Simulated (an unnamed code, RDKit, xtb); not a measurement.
Molecule: SnOF2, net charge 0, singlet state. SMILES: [O]=[Sn]([F])[F]

Atoms: Sn1, O2, F3, F4. Bonds: Sn1-O2, Sn1-F3, Sn1-F4.

Optimised bond lengths (Å) and angles (degrees) at several levels: GFN-FF with xtb; UFF with RDKit; GFN1-xTB with xtb; GFN2-xTB with xtb; B3LYP-D3(BJ)/def2-TZVP with the unnamed code.

```csv
coordinate,GFN-FF,UFF,GFN1-xTB,GFN2-xTB,B3LYP-D3(BJ)/def2-TZVP
Sn1-O2,1.843,1.771,1.771,1.741,1.825
Sn1-F3,1.890,1.943,1.880,1.927,1.908
O2-Sn1-F3,120.7,120.0,129.1,128.4,131.1
F3-Sn1-F4,118.5,120.0,101.9,103.2,97.7
```
